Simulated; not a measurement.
Values are calculated unless marked as measured or tabulated.
Species: the barium ion Ba4+. Configuration: [Kr] 4d8 5s2 5p4 6s2 (not the ground configuration).

Code: a radial shooting solver on a logarithmic mesh with Libxc functionals. Model: Dirac Kohn-Sham, AM05, spin-unpolarised, spherical densities, finite nucleus; open shells fill j = l - 1/2 first; Fermi nuclear charge, rms radius 4.8378 fm.

Energy parts (eV):
total: -220989.26
kinetic: 235890.32
electron-nucleus: -534138.13
Hartree: 82405.44
exchange-correlation: -5146.90

Orbitals (lengths in bohr, moments of r in powers of bohr; <r^-3> diverges for s and p1/2; r(90%) holds 90 % of the orbital's charge):
orbital  occ.  eigenvalue (eV)  <r^-3>      <r^2>  r(90%)   <1/r>
1s1/2       2        -37265.83       -  0.0008897  0.0461   60.65
2s1/2       2        -5954.646       -    0.01417   0.170   14.24
2p1/2       2        -5615.415       -    0.01042   0.151   14.23
2p3/2       4        -5234.290    6288    0.01169   0.159   12.98
3s1/2       2        -1315.378       -    0.09739   0.429   5.119
3p1/2       2        -1172.951       -    0.09211   0.423   5.034
3p3/2       4        -1099.150    1248    0.09984   0.440   4.725
3d3/2       4        -848.9742   203.0    0.08242   0.414   4.589
3d5/2       6        -833.2055   185.9    0.08463   0.419   4.510
4s1/2       2        -312.3497       -     0.5011   0.957   2.131
4p1/2       2        -260.0240       -     0.5355   0.997   2.032
4p3/2       4        -243.9982   272.2     0.5760    1.03   1.933
4d3/2       4        -157.8489   37.09     0.6802    1.15   1.728
4d5/2       4        -155.0169   33.74     0.6955    1.16   1.704
5s1/2       2         -84.2772       -      2.442    2.09  0.9086
5p1/2       2         -68.1396       -      2.885    2.29  0.8307
5p3/2       2         -64.9973   53.54      3.086    2.37  0.7976
6s1/2       2         -32.6610       -      10.08    4.20  0.4342

The highest occupied level is 6s1/2 at -32.661 eV. The electron density at the nucleus is 3.22e+05 e/bohr^3.

Timing: the run behind this took 0.17 s of wall time on one thread of Arm Neoverse N1. The host was shared, so the time is rough.
